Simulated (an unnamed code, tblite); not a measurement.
Spin states of [Co(tn)2]2+ (C₆H₂₀CoN₄²⁺), formally d⁷, each relaxed with PBE-D4/def2-SVP in the unnamed code. Electronic energies in the gas phase.

The xTB rows come from tblite. Single mean-field runs in def2-TZVP are fitted with def2-universal-jkfit.

Doublet geometry (C2h within 0.1 Å):

```csv
atom,x (Å),y (Å),z (Å)
Co1,0.006,0.002,0.008
N2,-1.261,-1.233,0.903
C3,-0.568,-2.374,1.595
C4,0.115,-3.304,0.601
C5,1.192,-2.648,-0.253
N6,0.636,-1.527,-1.084
H7,-1.860,-0.761,1.600
H8,-1.946,-1.634,0.236
H9,0.165,-1.936,2.305
H10,-1.306,-2.939,2.200
H11,0.580,-4.137,1.168
H12,-0.645,-3.790,-0.052
H13,1.662,-3.403,-0.918
H14,2.002,-2.224,0.378
H15,-0.121,-1.916,-1.677
H16,1.358,-1.260,-1.774
N17,-0.634,1.536,1.090
C18,-1.198,2.642,0.244
C19,-0.124,3.301,-0.613
C20,0.573,2.367,-1.594
N21,1.271,1.239,-0.887
H22,-1.355,1.270,1.782
H23,0.118,1.937,1.679
H24,-2.001,2.203,-0.386
H25,-1.679,3.399,0.898
H26,-0.596,4.122,-1.191
H27,0.629,3.802,0.038
H28,1.310,2.934,-2.200
H29,-0.151,1.917,-2.305
H30,1.947,1.650,-0.218
H31,1.881,0.765,-1.574
```

Quartet geometry (C2 within 0.1 Å):

Cartesian coordinates in Å:
```
Co -0.373 -0.051 0.048
N 1.033 -0.676 1.398
C 1.666 -1.979 0.993
C 0.644 -3.097 0.792
C -0.274 -2.975 -0.424
N -1.271 -1.859 -0.292
H 1.782 0.017 1.563
H 0.605 -0.805 2.332
H 2.238 -1.798 0.059
H 2.404 -2.281 1.765
H 1.212 -4.044 0.680
H 0.042 -3.243 1.719
H -0.816 -3.931 -0.580
H 0.317 -2.790 -1.345
H -1.914 -2.091 0.485
H -1.882 -1.862 -1.127
N 0.418 0.875 -1.598
C 0.775 2.309 -1.321
C -0.413 3.130 -0.819
C -0.919 2.811 0.587
N -1.592 1.470 0.674
H 1.251 0.395 -1.979
H -0.257 0.859 -2.382
H 1.598 2.312 -0.576
H 1.182 2.769 -2.246
H -0.099 4.194 -0.821
H -1.251 3.087 -1.553
H -1.630 3.598 0.915
H -0.082 2.815 1.317
H -2.451 1.502 0.097
H -1.946 1.341 1.637
```

Run but left out: MP2/def2-TZVP (doublet: ⟨S²⟩ 1.01, where a pure state has 0.75).

Only these spin states were relaxed.

```csv
level,quartet − doublet (kcal/mol),lowest of these
GFN1-xTB,34.2,doublet
GFN2-xTB,28.2,doublet
PBE-D4/def2-TZVP,1.1,doublet
BLYP-D4/def2-TZVP,1.3,doublet
r2SCAN-D4/def2-TZVP,-5.1,quartet
PBE0-D4/def2-TZVP,-11.4,quartet
ωB97X-V/def2-TZVP,-8.6,quartet
ωB97M-V/def2-TZVP,-9.3,quartet
```

```tsv
state	donor atoms	mean metal–ligand distance (Å)	range (Å)	Mulliken spin on the metal (PBE0)
doublet	4	1.983	1.98–1.98	1.09
quartet	4	2.047	2.05–2.05	2.78
```

⟨S²⟩ at PBE0-D4/def2-TZVP: doublet 0.76 (pure 0.75), quartet 3.76 (pure 3.75).

Change of the quartet − doublet gap on mixing in exact exchange, in kcal/mol: PBE to PBE0 (25 % exact exchange) -12.5.

The xTB methods have no term that favours high spin, so they put low spin too low.

Run times (inputs of 31 atoms), wall time, on AMD EPYC 7R13: PBE0-D4/def2-TZVP single point in the unnamed code (2 runs), 8.5 to 13 s each on one NVIDIA H100 GPU, with 2 threads; wB97X-V/def2-TZVP single point in the unnamed code (2 runs), 12 to 16 s each on one NVIDIA H100 GPU, with 2 threads; PBE-D4/def2-SVP relaxation in the unnamed code (2 runs), 33 s to 2.7 min each on one NVIDIA H100 GPU, with 2 threads. Each time covers all that its run computed. The hosts and some GPUs were shared with other jobs. The unnamed code was a development build.
